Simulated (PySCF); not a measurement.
Species: C₆H₄ClN.
SMILES: `C#Cc1c(c[nH]c1)Cl`

Computed, not measured: PBE0-D3(BJ)/def2-SVP geometry optimisation, gas phase in PySCF.

Take the most abundant isotopes and a rigid rotor. 

Q: Give the principal moments of inertia and the rotational constants in MHz.

A: Ia = 248.36, Ib = 266.17, Ic = 514.53 u·Å²; 505379 MHz·u·Å²/I gives A = 2035, B = 1899, C = 982.2 MHz.

Q: What kind of rotor is it?

A: An asymmetric top: κ = (2 × 1899 − 2035 − 982.2)/(2035 − 982.2) = 0.74.

Q: Is it planar, by Δ = Ic − Ia − Ib?

A: Planar: Δ = Ic − Ia − Ib = 0.00 u·Å². For a rigid frame Δ = −2 Σ m c², so it vanishes when all atoms lie in the ab plane; here none is more than 0.01 Å from it.

Q: Give the coordinates in the principal-axis frame, origin at the centre of mass.

A: The sense of each axis is arbitrary; atoms in the order of the calculation.
```
atom  mass (u)   a (Å)   b (Å)   c (Å)
  C1    12.000   2.922   0.918  -0.001
  C2    12.000   1.710   0.861   0.000
  C3    12.000   0.295   0.778   0.000
  C4    12.000  -0.609   1.832   0.001
  N5    14.003  -1.865   1.314   0.000
  C6    12.000  -1.823  -0.054  -0.001
  C7    12.000  -0.495  -0.417  -0.001
 Cl8    34.969   0.114  -2.016   0.000
  H9     1.008   3.995   0.966  -0.001
 H10     1.008  -0.422   2.902   0.002
 H11     1.008  -2.713   1.862   0.001
 H12     1.008  -2.719  -0.668  -0.001
```

Q: List the rotational levels J(Ka,Kc) to J = 2 (MHz).

A: Above 0(0,0):
J = 1: 1(0,1) 2881, 1(1,1) 3017, 1(1,0) 3934
J = 2: 2(0,2) 7848, 2(1,2) 7863, 2(1,1) 10612, 2(2,1) 11021, 2(2,0) 11815
The levels of one J sum to (2J + 1)J(J + 1)(A + B + C)/3.

Q: Which lines would a microwave search look for?

A: The dipole components are |μa| = 3.03 D, |μb| = 2.38 D, |μc| = 0.00 D; the mirror of this Cs structure is the ab plane, so μc vanishes by symmetry and there are no c-type lines. Intensities carry the squares of the components, which stand as 1.00 : 0.62 (a : b). Some lines, for components of 0.1 D or more:

```
type  branch         J(Ka,Kc)    MHz  lower level (cm⁻¹)
   a       Q  2(2,0) ← 2(2,1)    794               0.368
   b       Q  1(1,0) ← 1(0,1)   1053               0.096
   a       Q  3(2,1) ← 3(2,2)   2554               0.656
   b       Q  3(2,1) ← 3(1,2)   2624               0.654
   a       Q  2(1,1) ← 2(1,2)   2749               0.262
   b       Q  2(1,1) ← 2(0,2)   2764               0.262
   a       R  1(0,1) ← 0(0,0)   2881               0.000
   b       Q  3(3,1) ← 3(2,2)   3371               0.656
   b       Q  3(1,2) ← 3(0,3)   4863               0.491
   b       Q  3(2,2) ← 3(1,3)   4931               0.491
   a       R  2(0,2) ← 1(0,1)   4967               0.096
   a       R  2(1,1) ← 1(1,0)   6678               0.131
   b       R  3(0,3) ← 2(1,2)   6869               0.262
   a       R  3(1,3) ← 2(1,2)   6870               0.262
   b       R  3(1,3) ← 2(0,2)   6884               0.262
   b       R  2(2,1) ← 1(1,0)   7087               0.131
   a       R  3(2,2) ← 2(2,1)   8643               0.368
   b       R  2(2,0) ← 1(1,1)   8798               0.101
   a       R  3(1,2) ← 2(1,1)   8982               0.354
   b       R  3(2,2) ← 2(1,1)   9051               0.354
   b       R  3(2,1) ← 2(1,2)  14355               0.262
```

Q: Estimate the classical rotational partition function at 10 K, 100 K and 200 K.

A: Point group Cs, symmetry number σ = 1; q = (√π/σ)·√((kT/h)³/(ABC)), k/h = 20836.6 MHz/K: 2740 at 10 K, 86500 at 100 K, 245000 at 200 K.

No frequency check. Zero-point vibration and centrifugal distortion are left out. Quadrupole hyperfine structure (14N, 35Cl) is left out.

Cost: the PBE0-D3(BJ)/def2-SVP geometry optimisation behind this (12 atoms in its input) took 2.6 min on one thread (processor not recorded).
